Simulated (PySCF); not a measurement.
C₂H₆Cl₂OSi (SMILES CO[Si](C)(Cl)Cl), singlet, geometry from GFN2-xTB; M062X/6-31G, IEF-PCM(water) (PySCF).

PySCF was given this input:
```python
from pyscf import gto, scf, dft, solvent

mol = gto.Mole()
mol.atom = '''
    C     1.95871471   -1.42320075   -0.95738345
    O     1.05562012   -0.34826231   -0.99326302
    Si   -0.24694263   -0.03985647   -0.08089111
    C    -1.70570970   -1.21735757   -0.39298968
    Cl   -0.68771059    1.83824719   -0.61881098
    Cl    0.27172651   -0.15222592    1.87933414
    H     1.49351703   -2.32162017   -1.36698834
    H     2.28282343   -1.62183035    0.06571724
    H     2.81876465   -1.14829085   -1.56686265
    H    -2.59060605   -0.90965854    0.15614209
    H    -1.96720895   -1.23926978   -1.44752740
    H    -1.47135460   -2.23425290   -0.08855618
'''
mol.basis = '6-31g'
mol.verbose = 4
mol.build()

mf = dft.RKS(mol)
mf.xc = 'm062x'
mf = mf.PCM()
mf.with_solvent.method = 'IEF-PCM'
mf.with_solvent.eps = 78.3553
mf.kernel()
mf.analyze()
```

What the program printed (banner, timings and long lists left out):

```
PySCF version 2.14.0

[INPUT] verbose = 4
[INPUT] num. atoms = 12
[INPUT] num. electrons = 74
[INPUT] charge = 0
[INPUT] spin (= nelec alpha-beta = 2S) = 0
[INPUT] symmetry False subgroup None
[INPUT] Mole.unit = angstrom
[INPUT] Symbol           X                Y                Z      unit          X                Y                Z       unit  Magmom
[INPUT]  1 C      1.958714710000  -1.423200750000  -0.957383450000 AA    3.701434358057  -2.689459637776  -1.809192516691 Bohr   0.0
[INPUT]  2 O      1.055620120000  -0.348262310000  -0.993263020000 AA    1.994832918381  -0.658120385408  -1.876995077458 Bohr   0.0
[INPUT]  3 Si    -0.246942630000  -0.039856470000  -0.080891110000 AA   -0.466653939180  -0.075317812592  -0.152862043812 Bohr   0.0
[INPUT]  4 C     -1.705709700000  -1.217357570000  -0.392989680000 AA   -3.223324181014  -2.300472402966  -0.742642864980 Bohr   0.0
[INPUT]  5 Cl    -0.687710590000   1.838247190000  -0.618810980000 AA   -1.299584668063   3.473783738351  -1.169383275074 Bohr   0.0
[INPUT]  6 Cl     0.271726510000  -0.152225920000   1.879334140000 AA    0.513488684684  -0.287665297860   3.551426821145 Bohr   0.0
[INPUT]  7 H      1.493517030000  -2.321620170000  -1.366988340000 AA    2.822338149074  -4.387226286566  -2.583233578074 Bohr   0.0
[INPUT]  8 H      2.282823430000  -1.621830350000   0.065717240000 AA    4.313911073440  -3.064815182007   0.124187585262 Bohr   0.0
[INPUT]  9 H      2.818764650000  -1.148290850000  -1.566862650000 AA    5.326693198105  -2.169955217844  -2.960941283310 Bohr   0.0
[INPUT] 10 H     -2.590606050000  -0.909658540000   0.156142090000 AA   -4.895535931141  -1.719005507472   0.295065786617 Bohr   0.0
[INPUT] 11 H     -1.967208950000  -1.239269780000  -1.447527400000 AA   -3.717486145293  -2.341880478650  -2.735430343804 Bohr   0.0
[INPUT] 12 H     -1.471354600000  -2.234252900000  -0.088556180000 AA   -2.780457226119  -4.222126074015  -0.167346926838 Bohr   0.0

nuclear repulsion = 468.622738587125
number of shells = 48
number of NR pGTOs = 228
number of NR cGTOs = 78
basis = 6-31g
ecp = {}

******** <class 'pyscf.solvent._attach_solvent.PCMRKS'> ********
method = PCMRKS
initial guess = minao
damping factor = 0
level_shift factor = 0
DIIS = <class 'pyscf.scf.diis.CDIIS'>
diis_start_cycle = 1
diis_space = 8
diis_damp = 0
SCF conv_tol = 1e-09
SCF conv_tol_grad = None
SCF max_cycles = 50
direct_scf = True
direct_scf_tol = 1e-13
XC library pyscf.dft.libxc version 7.1.2
    S. Lehtola, C. Steigemann, M. J. T. Oliveira, and M. A. L. Marques,  SoftwareX 7, 1–5 (2018)
XC functionals = m062x
    Y. Zhao and D. G. Truhlar,  Theor. Chem. Acc. 120, 215 (2008)
    Y. Zhao and D. G. Truhlar,  Theor. Chem. Acc. 120, 215 (2008)
radial grids:
    Treutler-Ahlrichs [JCP 102, 346 (1995); DOI:10.1063/1.469408] (M4) radial grids

becke partition: Becke, JCP 88, 2547 (1988); DOI:10.1063/1.454033
pruning grids: <function nwchem_prune>
grids dens level: 3
symmetrized grids: False
atomic radii adjust function: <function treutler_atomic_radii_adjust>
small_rho_cutoff = 0
******** <class 'pyscf.solvent.pcm.PCM'> (In testing) ********

WARN: PCM is an experimental feature. It is still in testing.
Features and APIs may be changed in the future.

lebedev_order = 29 (302 grids per sphere)
eps = 78.3553
frozen = False
Set gradient conv threshold to 3.16228e-05
Initial guess from minao.
tot grids = 158112
PCM E_diel = -0.000310409577732335
Solvent Energy = -0.000310409577732335
init E= -1365.63348733541
  HOMO = -0.346310026596378  LUMO = 0.0190203866752297  gap/eV = 9.94115
PCM E_diel = -0.0169277570711986
Solvent Energy = -0.0169277570711986
cycle= 1 E= -1364.66485460402  delta_E= 0.969  |g|= 0.604  |ddm|= 3.13
  HOMO = -0.303491165416643  LUMO = 0.0266214858899747  gap/eV = 8.98282
PCM E_diel = -0.00881035345094872
Solvent Energy = -0.00881035345094872
cycle= 2 E= -1364.67875658605  delta_E= -0.0139  |g|= 0.646  |ddm|= 1.43
  HOMO = -0.373597522271024  LUMO = 0.0394032971928602  gap/eV = 11.23832
PCM E_diel = -0.0115742496401929
Solvent Energy = -0.0115742496401929
cycle= 3 E= -1364.75969855703  delta_E= -0.0809  |g|= 0.0843  |ddm|= 0.635
  HOMO = -0.364738843708122  LUMO = 0.0457093530686294  gap/eV = 11.16886
PCM E_diel = -0.0115857043774234
Solvent Energy = -0.0115857043774234
cycle= 4 E= -1364.76135660827  delta_E= -0.00166  |g|= 0.0171  |ddm|= 0.122
  HOMO = -0.364554096035407  LUMO = 0.0477798576440038  gap/eV = 11.22018
PCM E_diel = -0.0115855239597627
Solvent Energy = -0.0115855239597627
cycle= 5 E= -1364.76143950168  delta_E= -8.29e-05  |g|= 0.00321  |ddm|= 0.0247
  HOMO = -0.365179082073786  LUMO = 0.0470812804225631  gap/eV = 11.21818
PCM E_diel = -0.0115714007821522
Solvent Energy = -0.0115714007821522
cycle= 6 E= -1364.76144256685  delta_E= -3.07e-06  |g|= 0.0011  |ddm|= 0.00522
  HOMO = -0.365149694094775  LUMO = 0.0470457994938849  gap/eV = 11.21641
PCM E_diel = -0.0115815293909584
Solvent Energy = -0.0115815293909584
cycle= 7 E= -1364.76144291375  delta_E= -3.47e-07  |g|= 0.000238  |ddm|= 0.00169
  HOMO = -0.365133766722127  LUMO = 0.0471001076430457  gap/eV = 11.21746
PCM E_diel = -0.0115806467330399
Solvent Energy = -0.0115806467330399
cycle= 8 E= -1364.76144293435  delta_E= -2.06e-08  |g|= 3.01e-05  |ddm|= 0.000486
  HOMO = -0.365131905198366  LUMO = 0.0470994094243344  gap/eV = 11.21739
PCM E_diel = -0.0115807801998791
Solvent Energy = -0.0115807801998791
cycle= 9 E= -1364.76144293482  delta_E= -4.75e-10  |g|= 1.12e-05  |ddm|= 9.77e-05
  HOMO = -0.365132887784265  LUMO = 0.0470993518027902  gap/eV = 11.21741
PCM E_diel = -0.0115807957020819
Solvent Energy = -0.0115807957020819
Extra cycle  E= -1364.76144293485  delta_E= -2.8e-11  |g|= 8.65e-06  |ddm|= 2.1e-05
converged SCF energy = -1364.76144293485
**** SCF Summaries ****
Total Energy =                       -1364.761442934849811
Nuclear Repulsion Energy =             468.622738587125184
One-electron Energy =                -2814.375146068561207
Two-electron Energy =                  981.002545342288158
Two-electron Coulomb Energy =         1080.198215579041516
DFT Exchange-Correlation Energy =      -99.195670236753415
HOMO-LUMO gap [eV] =                    11.217410601292498
**** MO energy ****
MO #1   energy= -102.652052694995  occ= 2
MO #2   energy= -102.651301922943  occ= 2
MO #3   energy= -67.1381997637961  occ= 2
MO #4   energy= -19.6629557529648  occ= 2
MO #5   energy= -10.5959639923003  occ= 2
MO #6   energy= -10.5426542332196  occ= 2
MO #7   energy= -9.82158242369984  occ= 2
MO #8   energy= -9.82151288866212  occ= 2
MO #9   energy= -7.54258150032     occ= 2
MO #10  energy= -7.54248830366654  occ= 2
MO #11  energy= -7.53626314584609  occ= 2
MO #12  energy= -7.53598553330873  occ= 2
MO #13  energy= -7.53596684543234  occ= 2
MO #14  energy= -7.5357984427994   occ= 2
MO #15  energy= -5.68700536226208  occ= 2
MO #16  energy= -3.99577261192776  occ= 2
MO #17  energy= -3.99461596015234  occ= 2
MO #18  energy= -3.99126196467363  occ= 2
MO #19  energy= -1.17587305463561  occ= 2
MO #20  energy= -0.978690360158325 occ= 2
MO #21  energy= -0.945747656974662 occ= 2
MO #22  energy= -0.811296559750373 occ= 2
MO #23  energy= -0.795063093589559 occ= 2
MO #24  energy= -0.62665797223836  occ= 2
MO #25  energy= -0.551132202454024 occ= 2
MO #26  energy= -0.548496947898595 occ= 2
MO #27  energy= -0.543303268529345 occ= 2
MO #28  energy= -0.495752005344107 occ= 2
MO #29  energy= -0.477760542784101 occ= 2
MO #30  energy= -0.469100029904526 occ= 2
MO #31  energy= -0.461568132373311 occ= 2
MO #32  energy= -0.422566032583274 occ= 2
MO #33  energy= -0.410278349458429 occ= 2
MO #34  energy= -0.399546420212448 occ= 2
MO #35  energy= -0.39675403289441  occ= 2
MO #36  energy= -0.384058381141805 occ= 2
MO #37  energy= -0.365132887784265 occ= 2
MO #38  energy= 0.0470993518027902 occ= 0
MO #39  energy= 0.0805878355179643 occ= 0
MO #40  energy= 0.0983742549833229 occ= 0
MO #41  energy= 0.12487384470487   occ= 0
MO #42  energy= 0.16405525526954   occ= 0
MO #43  energy= 0.182027221118686  occ= 0
MO #44  energy= 0.196488600499492  occ= 0
MO #45  energy= 0.210554837596146  occ= 0
 ** Mulliken pop on meta-lowdin orthogonal AOs  **
 ** Mulliken pop  **
 ** Mulliken atomic charges  **
charge of    0C =     -0.12047
charge of    1O =     -0.61237
charge of    2Si =      1.03717
charge of    3C =     -0.57837
charge of    4Cl =     -0.27178
charge of    5Cl =     -0.29330
charge of    6H =      0.12451
charge of    7H =      0.11962
charge of    8H =      0.14089
charge of    9H =      0.15145
charge of   10H =      0.15151
charge of   11H =      0.15115
Dipole moment(X, Y, Z, Debye): -0.56402, -4.61470, -0.97176
```
